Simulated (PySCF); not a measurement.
Compound: CF3COOCH3, C3H3F3O2.
Bonds: C1–O2, O2–C3, C3–O4 (double), C3–C5, C5–F6, C5–F7, C5–F8. Hydrogens: H9, H10, H11 on C1.

The geometry is computed with GFN2-xTB (gas phase).

Problem. List the bond lengths, angles and torsions at this level.

Solution. 
```tsv
bond	length (bohr)	order
C1–O2	2.700	single
O2–C3	2.483	single
C3=O4	2.256	double
C3–C5	2.946	single
C5–F6, C5–F7, C5–F8	2.523	single
C1–H9, C1–H10, C1–H11	2.058	single
```

Bonds in one row agree within 0.02 bohr and their mean is given. Orders are formal, as drawn. A selection of angles:
```tsv
angle	degrees
C1–O2–C3	116.5
O2–C3–O4	127.7
O2–C3–C5	109.0
O4–C3–C5	123.3
C3–C5–F6	111.2
F6–C5–F7	107.3
```

Dihedral angles: C1–O2–C3–O4 0° (synperiplanar); O2–C3–C5–F6 -60° (synclinal).

The 3 C–O bonds span 1.194 Å (C3=O4, drawn double) to 1.429 Å (C1–O2, drawn single), a spread of 0.235 Å. Of the pairs four or more bonds apart, O4···H11 is among the closest relative to their van der Waals radii: 2.71 Å, 99 % of the sum of Bondi's values.

Point group: Cs (every atom within 0.08 Å of its image). Not checked by GFN2-xTB frequencies. The numbers are those of one conformer.

The B3LYP/pcJ-1 indirect spin-spin coupling run behind this (11 atoms in its input) needed 52 s of wall time on one thread (processor not recorded).
